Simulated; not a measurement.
The same ligand exchange along the group Mg, Zn, Cd.

Program: an electronic-structure code. Geometries: PBE0-D4/def2-TZVP. ΔE: electronic, gas phase. CCSD(T)/CBS is the MP2 limit (def2-TZVPP, def2-QZVPP) plus CCSD(T) − MP2 in def2-TZVPP, frozen cores. This one scheme is used for every species. Elements past krypton have def2 core potentials. For Cd, Mg outer-core shells are correlated without core-valence functions, which leaves a few kJ/mol of doubt a bond. Scalar relativity is left out up to krypton. One conformer a species, not always the lowest.

Order these by ΔE at CCSD(T)/CBS, lowest first. (Best estimate.)
A. `[NH2][Cd][O][SiH3]` + HCl → `[SiH3][O][Cd][Cl]` + NH₃
B. `[NH2][Mg][O][SiH3]` + HCl → `[SiH3][O][Mg][Cl]` + NH₃
C. `[NH2][Zn][O][SiH3]` + HCl → `[SiH3][O][Zn][Cl]` + NH₃

B (-142.2 kJ/mol), A (-126.7 kJ/mol), C (-116.3 kJ/mol).

Largest T1 diagnostic: 0.015, for `[NH2][Zn][O][SiH3]`.

Wall times of runs on species here: CCSD(T)/def2-TZVPP single point (6 runs), 0.25 s to 2.5 min each. They ran on 2 to 4 threads of various AMD EPYC, Arm Neoverse and Intel Xeon processors (where recorded). Some shared hosts; development build.
